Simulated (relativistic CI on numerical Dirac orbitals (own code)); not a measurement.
Input to a radial Dirac CI calculation:

```
atom Pu  Z=94  charge=11  electrons=83
nucleus A=244  rms_radius_fm=5.8948
hamiltonian dirac-coulomb  breit=on  qed=on  c_scale=1
orbitals kli  potential=per-configuration
slater_scale 1
correlation none
mixing on
configurations
  [Xe] 4f14 5d10 5f 6s2 6p2
end
```

Q: How did the run end?

A: The self-consistent field of one configuration failed: Fail('SCF of 1s2 2s2 2p6 3s2 3p6 3d10 4s2 4p6 4d10 4f14 5s2 5p6 5d10 5f 6p4 ended with code -2').
